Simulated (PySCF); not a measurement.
Match each property card to its molecule.

Structures:
1. `C1C[C@H]2CC[C@@H]1O2`
2. `FN(F)F`
3. `CCCPCCOC`
4. `N#C[Si@H](Br)[GeH2][GeH3]`

Card P (geometry PBE0-D3(BJ)/def2-SVP):
- Rotational constants A, B, C: 10.968, 10.954, 5.985 GHz
- Static isotropic polarisability (B3LYP/def2-SVPD): 18.0 au
- Core binding energies (ΔSCF SCAN, pcX-2 on the ionised atom, pcseg-1 elsewhere, spin-free X2C): N1s 414.3, F1s 694.9 (×3) eV
- Vertical ionisation energy (ΔSCF B3LYP/def2-SVPD): 13.44 eV
- Largest of the computed one-bond spin–spin couplings (means over like bonds) (B3LYP/pcJ-1): 19F–15N +284.6 (×3) Hz
- Isotropic shieldings of nuclei other than C and H, by class (GIAO HF/pcSseg-2): -92 (1 N), 133 (3 F) ppm
- Point group: C3v

Card Q (geometry PBE0-D3(BJ)/def2-SVP):
- Rotational constants A, B, C: 3.975, 3.326, 2.871 GHz
- Static isotropic polarisability (B3LYP/def2-SVPD): 69.2 au
- Dipole moment (B3LYP/def2-SVPD): 1.65 D
- Largest of the computed one-bond spin–spin couplings (means over like bonds) (B3LYP/pcJ-1, spin–dipole term left out): 13C–1H +161.4 (×2), 13C–1H +140.1 (×4), 13C–1H +137.0 (×4), 13C–13C +35.8 (×2), 13C–13C +34.9 (×4), 17O–13C +22.5 (×2) Hz
- Vertical ionisation energy (ΔSCF B3LYP/def2-SVPD): 9.61 eV

Card R (geometry PBE0-D3(BJ)/def2-SVP):
- Rotational constants A, B, C: 2.702, 0.857, 0.786 GHz
- Static isotropic polarisability (CAM-B3LYP/def2-SVPD): 105.2 au
- 13C chemical shifts (computed TMS as zero) by class (GIAO PBE0/pcSseg-1): 66.9 (1 C), 56.9 (1 C), 25.3 (1 C), 23.7 (1 C), 22.1 (1 C), 15.8 (1 C) ppm
- Point group: C1
- Vertical ionisation energy (ΔSCF CAM-B3LYP/def2-SVPD): 8.58 eV
- Lowest triplet excitation (Tamm–Dancoff) (TDA CAM-B3LYP/def2-SVPD): 5.38 eV

Card S (geometry PBE0-D3(BJ)/def2-SVP):
* Rotational constants A, B, C: 0.966, 0.449, 0.428 GHz
* Static isotropic polarisability (CAM-B3LYP/def2-SVPD): 129.0 au
* Strongest line among the 10 lowest singlet transitions (TDDFT CAM-B3LYP/def2-SVPD): S6 at 6.81 eV (182 nm, f = 0.321)
* Point group: C1
* 13C chemical shifts (computed TMS as zero) by class (GIAO PBE0/pcSseg-1): 125.2 (1 C) ppm
* Lowest triplet excitation (Tamm–Dancoff) (TDA CAM-B3LYP/def2-SVPD): 5.27 eV
* HOMO energy (CAM-B3LYP/def2-SVPD): -9.44 eV

All species are isolated and taken at one optimised geometry, non-relativistic unless stated. Electronic properties by PySCF. NMR classes are plain means over equivalent atoms (diastereotopic ones count apart unless rotation or inversion swaps them), as if these changed places fast.

Task: Which card belongs to which structure?

Result: P = 2, Q = 1, R = 3, S = 4. What ties each card to its structure:
- 1 (card Q), C6H10O, monoisotopic mass 98.1 u, 7 heavy atoms: an asymmetric top with C = 2.871 GHz; polarisability 69.2 au for 54 electrons; dipole 1.65 D.
- 2 (card P), NF3, monoisotopic mass 71.0 u, 4 heavy atoms: core lines of F and N; point group C3v; an oblate symmetric top (constants that symmetry makes equal differ by optimisation noise) with C = 5.985 GHz, the highest such constant on the cards; polarisability 18.0 au for 34 electrons.
- 3 (card R), C6H15OP, monoisotopic mass 134.1 u, 8 heavy atoms: 6 C in 6 classes; the least shielded carbon (66.9 ppm) is an sp3 carbon bound to oxygen; an asymmetric top with C = 0.786 GHz; polarisability 105.2 au for 74 electrons.
- 4 (card S), CH6BrGe2NSi, monoisotopic mass 286.8 u, 6 heavy atoms: 1 C in 1 class; an asymmetric top with C = 0.428 GHz, the lowest such constant on the cards; polarisability 129.0 au for 132 electrons.

Run times: 14 timed runs behind this (inputs of 4 to 23 atoms) took 2.1 s to 8.8 min of wall time each (median 44 s), on one thread of Arm Neoverse V1 or Arm Neoverse V2 (where recorded). For example: HF/pcSseg-2 NMR shielding (4 atoms), 2.1 s; B3LYP/pcJ-1 indirect spin-spin coupling (2 runs, 4 to 17 atoms), 3.8 to 45 s each; PBE0/pcSseg-1 NMR shielding (2 runs, 12 to 23 atoms), 42 to 53 s each; TDDFT B3LYP/def2-SVPD (2 runs, 4 to 17 atoms), 5.9 to 98 s each; PBE0-D3(BJ)/def2-SVP geometry optimisation (4 runs, 4 to 23 atoms), 4.6 s to 2.9 min each; TDDFT CAM-B3LYP/def2-SVPD (2 runs, 12 to 23 atoms), 5 to 8.8 min each. Each time covers all that its run computed. Some hosts were shared with other jobs, which can slow a run.
